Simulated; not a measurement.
CH$_{3}$BN$_{2}$O (`NB1N=C1O`) from Hartree–Fock to CCSD(T)

Z-matrix (Å, degrees):
```
N
B 1 1.384
H 1 1.005 2 122.3
H 1 1.003 2 123.0 3 -180.0
N 2 1.445 1 145.5 3 0.0
C 2 1.453 1 161.6 3 180.0
O 6 1.315 2 164.5 1 -0.0
H 7 0.971 6 107.7 2 -180.0
```

The species carries charge 0 and has multiplicity 1. The structure was optimised at the PBE0-D4/def2-TZVP level. It is one conformer, not always the lowest. Frozen core, restricted reference, the Gaussian-basis code of the program. CBS rows extrapolate triple and quadruple zeta; past MP2 they add the triple-zeta difference.

```csv
basis,HF (Eh),MP2 corr.,CCSD corr.,(T),CCSD(T) total
def2-SVP,-247.89001,-0.70886,?,-0.02500,?
def2-TZVPP,?,?,?,-0.04027,?
def2-QZVPP,-248.19530,-0.94216,–,–,–
CBS(def2),-248.19686,-0.98951,-1.00241,as TZ,-249.23954
```

Question: Fill in the withheld values. (An estimate is asked.)

Answer: the program gave: def2-SVP CCSD corr.: -0.73235; def2-SVP CCSD(T) total: -248.64736; def2-TZVPP HF (Eh): -248.18396; def2-TZVPP MP2 corr.: -0.87824; def2-TZVPP CCSD corr.: -0.89114; def2-TZVPP CCSD(T) total: -249.11537.

Wall-clock times of runs on this molecule (8 atoms): PBE0-D4/def2-SVP single point, 1.1 s; CCSD(T)/def2-SVP single point, 3.9 s; PBE0-D4/def2-TZVP relaxation, 24 s; PBE0-D4/def2-TZVP vibrational analysis, 1.9 min. They ran on 2 threads of Arm Neoverse V1. The hosts were shared, so the times are rough. The program was a development build.
